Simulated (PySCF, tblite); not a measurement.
Isomers of C5H8FNSi, one GFN2-xTB conformer each. Single-point energies are computed at PBE0/pcSseg-1 (PySCF, gas phase, no added dispersion term), electronic only.

```tsv
SMILES	GFN2-xTB relative energy (kJ/mol)
C=C(C#N)[Si](C)(C)F	0.0
N=C1C[SiH](/C=C/F)C1	174.9
```

Conformers: `[CH2:1]=[C:2]([C:3]#[N:4])[Si:5]([CH3:6])([CH3:7])[F:8]` with C1–C2–Si5–C6 116°; `[NH:1]=[C:2]1[CH2:3][SiH:4](/[CH:5]=[CH:6]/[F:7])[CH2:8]1` with C3–Si4–C5–C6 -138°, N1–C2–C3–Si4 -167°, C2–C3–Si4–C5 -121°, C3–Si4–C8–C2 8°, N1–C2–C8–Si4 166°.

Problem. What does PBE0/pcSseg-1 give for the same structures?

Solution. 
```tsv
SMILES	PBE0/pcSseg-1 E (Eh)	PBE0/pcSseg-1 (kJ/mol)	GFN2-xTB (kJ/mol)	point group
C=C(C#N)[Si](C)(C)F	-638.92588	0.0	0.0	Cs
N=C1C[SiH](/C=C/F)C1	-638.81822	282.7	174.9	–
```

Both levels put the same isomer lowest. As drawn, the lower has a C≡N group and an Si–F bond, which the higher lacks; the higher has a four-membered ring, a C=N bond and an N–H bond, which the lower lacks.

Problem. Which frontier levels, dipoles and rotational constants go with these structures?

Solution. 
```tsv
SMILES	HOMO (eV, PBE0/pcSseg-1)	LUMO (eV)	dipole (D)	A, B, C (MHz)
C=C(C#N)[Si](C)(C)F	-8.32	-1.75	2.41	2184, 1263, 1093
N=C1C[SiH](/C=C/F)C1	-7.01	-0.55	1.95	6462, 659.9, 645.6
```

Problem. What happens when harmonic zero-point energies from GFN2-xTB frequencies are added?

Solution. 
| SMILES | ZPE (kJ/mol) | electronic (kJ/mol) | with ZPE (kJ/mol) |
| --- | --- | --- | --- |
| C=C(C#N)[Si](C)(C)F | 306.1 | 0.0 | 0.0 |
| N=C1C[SiH](/C=C/F)C1 | 304.8 | 282.7 | 281.3 |

The zero-point energies span 1.3 kJ/mol. The order is unchanged.

Wall time of the runs with 16 atoms in the input: PBE0/pcSseg-1 NMR shielding in PySCF (2 runs), 26 to 52 s each. They ran on one thread of Arm Neoverse N1 or Arm Neoverse V2. The times give a sense of scale. The hosts were shared with other jobs, which can slow a run.
